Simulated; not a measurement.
## Molecular dynamics of BrCl2GeH3O

input.yaml

```yaml
crystal:
  periodic: [false, false, false]
  atoms:
    - { symbol: Ge, position_ang: [0.209033, 0.201475, 0.04796] }
    - { symbol: Cl, position_ang: [-0.437842, 0.048004, 2.437833] }
    - { symbol: O, position_ang: [1.763951, 0.08418, -0.785513] }
    - { symbol: H, position_ang: [1.819683, -0.792286, -1.221303] }
    - { symbol: Cl, position_ang: [-1.270336, 1.40964, -0.91372] }
    - { symbol: H, position_ang: [-0.344835, -1.245126, -0.025264] }
    - { symbol: Br, position_ang: [1.328861, 2.239553, 1.178342] }
    - { symbol: H, position_ang: [0.397687, 1.340262, 2.287565] }
basis:
  gaussian: { orbitals: def2-SVP }
hamiltonian:
  xc: lda
md:
  timestep: 0.5
  n_steps: 200
  ensemble: nve
  temperature: 100.0
  initial_velocities: maxwell_boltzmann
  seed: 6872
```

Run as:

```bash
$ dft run input.yaml --threads 4 --pin off --max-ram 5120MiB --backend cpu --events-out ev --progress --plain --runs-dir out
```

It starts at the highest image of a converged band, a first-order saddle point between two minima.

Output, in part (one step line in 3, the closing report, with atoms numbered from 0):

```
md step     0: t =     0.00 fs  T =   100.0 K  F+E_penalty+E_count = -153403.85678719 eV  E_kin = 0.077556 eV  conserved = -153403.77923119 eV  (28 SCF iters)
md step     3: t =     1.50 fs  T =    78.7 K  F+E_penalty+E_count = -153403.83983856 eV  E_kin = 0.061067 eV  conserved = -153403.77877202 eV  (27 SCF iters)
md step     6: t =     3.00 fs  T =    72.4 K  F+E_penalty+E_count = -153403.83501518 eV  E_kin = 0.056158 eV  conserved = -153403.77885743 eV  (27 SCF iters)
md step     9: t =     4.50 fs  T =    72.8 K  F+E_penalty+E_count = -153403.83560291 eV  E_kin = 0.056443 eV  conserved = -153403.77915967 eV  (27 SCF iters)
md step    12: t =     6.00 fs  T =    40.5 K  F+E_penalty+E_count = -153403.81010316 eV  E_kin = 0.031391 eV  conserved = -153403.77871219 eV  (28 SCF iters)
md step    15: t =     7.50 fs  T =    33.1 K  F+E_penalty+E_count = -153403.80440985 eV  E_kin = 0.025658 eV  conserved = -153403.77875206 eV  (28 SCF iters)
md step    18: t =     9.00 fs  T =    45.5 K  F+E_penalty+E_count = -153403.81441925 eV  E_kin = 0.035264 eV  conserved = -153403.77915514 eV  (27 SCF iters)
md step    21: t =    10.50 fs  T =    28.6 K  F+E_penalty+E_count = -153403.80091448 eV  E_kin = 0.022179 eV  conserved = -153403.77873567 eV  (27 SCF iters)
md step    24: t =    12.00 fs  T =    36.2 K  F+E_penalty+E_count = -153403.80684614 eV  E_kin = 0.028052 eV  conserved = -153403.77879442 eV  (27 SCF iters)
md step    27: t =    13.50 fs  T =    60.6 K  F+E_penalty+E_count = -153403.82617430 eV  E_kin = 0.046992 eV  conserved = -153403.77918192 eV  (27 SCF iters)
md step    30: t =    15.00 fs  T =    50.2 K  F+E_penalty+E_count = -153403.81765646 eV  E_kin = 0.038895 eV  conserved = -153403.77876107 eV  (27 SCF iters)
md step    33: t =    16.50 fs  T =    56.8 K  F+E_penalty+E_count = -153403.82285916 eV  E_kin = 0.044085 eV  conserved = -153403.77877389 eV  (27 SCF iters)
md step    36: t =    18.00 fs  T =    78.5 K  F+E_penalty+E_count = -153403.84006423 eV  E_kin = 0.060858 eV  conserved = -153403.77920578 eV  (28 SCF iters)
md step    39: t =    19.50 fs  T =    61.3 K  F+E_penalty+E_count = -153403.82636836 eV  E_kin = 0.047562 eV  conserved = -153403.77880607 eV  (27 SCF iters)
md step    42: t =    21.00 fs  T =    57.1 K  F+E_penalty+E_count = -153403.82309099 eV  E_kin = 0.044292 eV  conserved = -153403.77879926 eV  (27 SCF iters)
md step    45: t =    22.50 fs  T =    67.1 K  F+E_penalty+E_count = -153403.83123494 eV  E_kin = 0.052048 eV  conserved = -153403.77918671 eV  (27 SCF iters)
md step    48: t =    24.00 fs  T =    42.3 K  F+E_penalty+E_count = -153403.81155981 eV  E_kin = 0.032823 eV  conserved = -153403.77873651 eV  (27 SCF iters)
md step    51: t =    25.50 fs  T =    39.1 K  F+E_penalty+E_count = -153403.80908438 eV  E_kin = 0.030345 eV  conserved = -153403.77873908 eV  (27 SCF iters)
md step    54: t =    27.00 fs  T =    57.3 K  F+E_penalty+E_count = -153403.82364194 eV  E_kin = 0.044462 eV  conserved = -153403.77917969 eV  (27 SCF iters)
md step    57: t =    28.50 fs  T =    43.3 K  F+E_penalty+E_count = -153403.81233100 eV  E_kin = 0.033574 eV  conserved = -153403.77875729 eV  (27 SCF iters)
md step    60: t =    30.00 fs  T =    50.5 K  F+E_penalty+E_count = -153403.81795572 eV  E_kin = 0.039140 eV  conserved = -153403.77881616 eV  (27 SCF iters)
md step    63: t =    31.50 fs  T =    71.3 K  F+E_penalty+E_count = -153403.83450902 eV  E_kin = 0.055302 eV  conserved = -153403.77920733 eV  (27 SCF iters)
md step    66: t =    33.00 fs  T =    54.0 K  F+E_penalty+E_count = -153403.82064238 eV  E_kin = 0.041890 eV  conserved = -153403.77875276 eV  (27 SCF iters)
md step    69: t =    34.50 fs  T =    55.1 K  F+E_penalty+E_count = -153403.82147922 eV  E_kin = 0.042696 eV  conserved = -153403.77878351 eV  (27 SCF iters)
md step    72: t =    36.00 fs  T =    70.6 K  F+E_penalty+E_count = -153403.83391916 eV  E_kin = 0.054721 eV  conserved = -153403.77919824 eV  (27 SCF iters)
md step    75: t =    37.50 fs  T =    50.2 K  F+E_penalty+E_count = -153403.81764735 eV  E_kin = 0.038896 eV  conserved = -153403.77875135 eV  (28 SCF iters)
md step    78: t =    39.00 fs  T =    50.2 K  F+E_penalty+E_count = -153403.81773227 eV  E_kin = 0.038919 eV  conserved = -153403.77881372 eV  (28 SCF iters)
md step    81: t =    40.50 fs  T =    64.3 K  F+E_penalty+E_count = -153403.82902517 eV  E_kin = 0.049865 eV  conserved = -153403.77916014 eV  (27 SCF iters)
md step    84: t =    42.00 fs  T =    46.9 K  F+E_penalty+E_count = -153403.81512199 eV  E_kin = 0.036398 eV  conserved = -153403.77872360 eV  (27 SCF iters)
md step    87: t =    43.50 fs  T =    52.9 K  F+E_penalty+E_count = -153403.81982164 eV  E_kin = 0.041059 eV  conserved = -153403.77876214 eV  (29 SCF iters)
md step    90: t =    45.00 fs  T =    76.9 K  F+E_penalty+E_count = -153403.83880250 eV  E_kin = 0.059619 eV  conserved = -153403.77918372 eV  (27 SCF iters)
md step    93: t =    46.50 fs  T =    66.8 K  F+E_penalty+E_count = -153403.83057310 eV  E_kin = 0.051800 eV  conserved = -153403.77877326 eV  (27 SCF iters)
md step    96: t =    48.00 fs  T =    75.3 K  F+E_penalty+E_count = -153403.83718013 eV  E_kin = 0.058364 eV  conserved = -153403.77881587 eV  (27 SCF iters)
md step    99: t =    49.50 fs  T =    97.0 K  F+E_penalty+E_count = -153403.85440409 eV  E_kin = 0.075206 eV  conserved = -153403.77919779 eV  (27 SCF iters)
md step   102: t =    51.00 fs  T =    82.0 K  F+E_penalty+E_count = -153403.84236160 eV  E_kin = 0.063604 eV  conserved = -153403.77875752 eV  (27 SCF iters)
md step   105: t =    52.50 fs  T =    85.5 K  F+E_penalty+E_count = -153403.84504861 eV  E_kin = 0.066287 eV  conserved = -153403.77876167 eV  (27 SCF iters)
md step   108: t =    54.00 fs  T =   106.6 K  F+E_penalty+E_count = -153403.86187597 eV  E_kin = 0.082673 eV  conserved = -153403.77920323 eV  (27 SCF iters)
md step   111: t =    55.50 fs  T =    90.3 K  F+E_penalty+E_count = -153403.84886266 eV  E_kin = 0.070054 eV  conserved = -153403.77880908 eV  (27 SCF iters)
md step   114: t =    57.00 fs  T =    87.1 K  F+E_penalty+E_count = -153403.84634201 eV  E_kin = 0.067537 eV  conserved = -153403.77880507 eV  (27 SCF iters)
md step   117: t =    58.50 fs  T =    97.8 K  F+E_penalty+E_count = -153403.85500529 eV  E_kin = 0.075825 eV  conserved = -153403.77918021 eV  (27 SCF iters)
md step   120: t =    60.00 fs  T =    75.3 K  F+E_penalty+E_count = -153403.83709081 eV  E_kin = 0.058376 eV  conserved = -153403.77871504 eV  (27 SCF iters)
md step   123: t =    61.50 fs  T =    78.3 K  F+E_penalty+E_count = -153403.83947268 eV  E_kin = 0.060757 eV  conserved = -153403.77871576 eV  (27 SCF iters)
md step   126: t =    63.00 fs  T =   107.2 K  F+E_penalty+E_count = -153403.86229967 eV  E_kin = 0.083138 eV  conserved = -153403.77916194 eV  (27 SCF iters)
md step   129: t =    64.50 fs  T =   107.2 K  F+E_penalty+E_count = -153403.86186149 eV  E_kin = 0.083105 eV  conserved = -153403.77875668 eV  (27 SCF iters)
md step   132: t =    66.00 fs  T =   128.8 K  F+E_penalty+E_count = -153403.87868961 eV  E_kin = 0.099857 eV  conserved = -153403.77883239 eV  (29 SCF iters)
md step   135: t =    67.50 fs  T =   161.9 K  F+E_penalty+E_count = -153403.90481803 eV  E_kin = 0.125598 eV  conserved = -153403.77922044 eV  (27 SCF iters)
md step   138: t =    69.00 fs  T =   155.7 K  F+E_penalty+E_count = -153403.89950947 eV  E_kin = 0.120762 eV  conserved = -153403.77874791 eV  (27 SCF iters)
md step   141: t =    70.50 fs  T =   169.7 K  F+E_penalty+E_count = -153403.91034229 eV  E_kin = 0.131577 eV  conserved = -153403.77876524 eV  (27 SCF iters)
md step   144: t =    72.00 fs  T =   201.8 K  F+E_penalty+E_count = -153403.93569125 eV  E_kin = 0.156482 eV  conserved = -153403.77920934 eV  (27 SCF iters)
md step   147: t =    73.50 fs  T =   196.9 K  F+E_penalty+E_count = -153403.93154160 eV  E_kin = 0.152739 eV  conserved = -153403.77880308 eV  (27 SCF iters)
md step   150: t =    75.00 fs  T =   205.2 K  F+E_penalty+E_count = -153403.93803409 eV  E_kin = 0.159169 eV  conserved = -153403.77886479 eV  (27 SCF iters)
md step   153: t =    76.50 fs  T =   219.7 K  F+E_penalty+E_count = -153403.94960436 eV  E_kin = 0.170416 eV  conserved = -153403.77918813 eV  (27 SCF iters)
md step   156: t =    78.00 fs  T =   199.0 K  F+E_penalty+E_count = -153403.93306695 eV  E_kin = 0.154361 eV  conserved = -153403.77870635 eV  (27 SCF iters)
md step   159: t =    79.50 fs  T =   205.3 K  F+E_penalty+E_count = -153403.93791828 eV  E_kin = 0.159193 eV  conserved = -153403.77872542 eV  (27 SCF iters)
md step   162: t =    81.00 fs  T =   236.4 K  F+E_penalty+E_count = -153403.96247887 eV  E_kin = 0.183318 eV  conserved = -153403.77916064 eV  (27 SCF iters)
md step   165: t =    82.50 fs  T =   238.7 K  F+E_penalty+E_count = -153403.96389100 eV  E_kin = 0.185127 eV  conserved = -153403.77876428 eV  (27 SCF iters)
md step   168: t =    84.00 fs  T =   261.6 K  F+E_penalty+E_count = -153403.98176609 eV  E_kin = 0.202924 eV  conserved = -153403.77884243 eV  (27 SCF iters)
md step   171: t =    85.50 fs  T =   296.0 K  F+E_penalty+E_count = -153404.00873330 eV  E_kin = 0.229552 eV  conserved = -153403.77918086 eV  (27 SCF iters)
md step   174: t =    87.00 fs  T =   298.5 K  F+E_penalty+E_count = -153404.01021167 eV  E_kin = 0.231513 eV  conserved = -153403.77869870 eV  (27 SCF iters)
md step   177: t =    88.50 fs  T =   330.3 K  F+E_penalty+E_count = -153404.03495134 eV  E_kin = 0.256180 eV  conserved = -153403.77877178 eV  (27 SCF iters)
md step   180: t =    90.00 fs  T =   380.1 K  F+E_penalty+E_count = -153404.07408087 eV  E_kin = 0.294814 eV  conserved = -153403.77926713 eV  (27 SCF iters)
md step   183: t =    91.50 fs  T =   385.3 K  F+E_penalty+E_count = -153404.07760172 eV  E_kin = 0.298789 eV  conserved = -153403.77881317 eV  (27 SCF iters)
md step   186: t =    93.00 fs  T =   402.6 K  F+E_penalty+E_count = -153404.09103849 eV  E_kin = 0.312202 eV  conserved = -153403.77883630 eV  (27 SCF iters)
md step   189: t =    94.50 fs  T =   432.2 K  F+E_penalty+E_count = -153404.11435338 eV  E_kin = 0.335202 eV  conserved = -153403.77915097 eV  (27 SCF iters)
md step   192: t =    96.00 fs  T =   434.1 K  F+E_penalty+E_count = -153404.11536494 eV  E_kin = 0.336658 eV  conserved = -153403.77870729 eV  (27 SCF iters)
md step   195: t =    97.50 fs  T =   462.6 K  F+E_penalty+E_count = -153404.13765106 eV  E_kin = 0.358810 eV  conserved = -153403.77884125 eV  (27 SCF iters)
md step   198: t =    99.00 fs  T =   498.5 K  F+E_penalty+E_count = -153404.16591564 eV  E_kin = 0.386653 eV  conserved = -153403.77926270 eV  (30 SCF iters)
md step   200: t =   100.00 fs  T =   496.4 K  F+E_penalty+E_count = -153404.16393202 eV  E_kin = 0.384993 eV  conserved = -153403.77893860 eV  (30 SCF iters)
Total energy: -153404.16396250 eV, -5637.4990445448 hartree
Atom 0 at     0.321024     0.325163    -0.018315 Å, force     1.139208    -0.128326    -0.431503 eV/Å
Atom 1 at    -0.578525     0.032980     2.751292 Å, force    -0.541253    -0.473936     0.570198 eV/Å
Atom 2 at     1.807718     0.059581    -0.967767 Å, force    -0.418856     1.219869     0.507818 eV/Å
Atom 3 at     1.849500    -0.763318    -1.456623 Å, force    -0.161464    -0.881700    -0.443976 eV/Å
Atom 4 at    -1.279639     1.392099    -0.915919 Å, force    -0.246563    -0.038106    -0.324594 eV/Å
Atom 5 at    -0.139637    -1.102960     0.323419 Å, force    -0.066649     0.155964     0.137853 eV/Å
Atom 6 at     1.285333     2.146886     1.131291 Å, force     0.041803    -0.252095     0.022183 eV/Å
Atom 7 at     0.123903     1.138370     2.625473 Å, force     0.253774     0.398329    -0.037979 eV/Å
Dipole moment:     0.025144    -0.409233    -0.065015 e Å
```

The run went to its last step. The conserved energy stayed within 0.08 meV per atom of its start (net change 0.036 meV per atom), so the integration is sound. The kinetic energy rose, since the run started high on the potential surface and went downhill. It ends in pieces (BrClGeH2O + ClH), so much of that is their flight and rotation, not heat. A run of 0.1 ps of so small a system gives no equilibrium averages. The orbitals stay closed-shell, which can raise the energy where a bond breaks towards radicals; this wasn't checked here.

Between its relaxed ends the band would form Ge1–Br7, Cl2–H8 and break Ge1–Cl2, Br7–H8. These pairs go: Ge1–Br7 2.59 → 2.36 Å, Cl2–H8 1.55 → 1.32 Å, Ge1–Cl2 2.48 → 2.93 Å, Br7–H8 1.70 → 2.14 Å. In the last frame they stand as after the step (other bonds may differ from the relaxed reactants and products). It ends as BrClGeH2O + ClH. Pairs count as bonded within 1.25 times the sum of covalent radii (0.12 Å more for H–H).

Last frame:

```xyz
8
Properties=species:S:1:pos:R:3
Ge 0.321 0.325 -0.018
Cl -0.579 0.033 2.751
O 1.808 0.060 -0.968
H 1.849 -0.763 -1.457
Cl -1.280 1.392 -0.916
H -0.140 -1.103 0.323
Br 1.285 2.147 1.131
H 0.124 1.138 2.626
```

Time of the run: 2.6 min on 4 threads of Arm Neoverse V2 (shared host), peak memory 0.23 GiB.
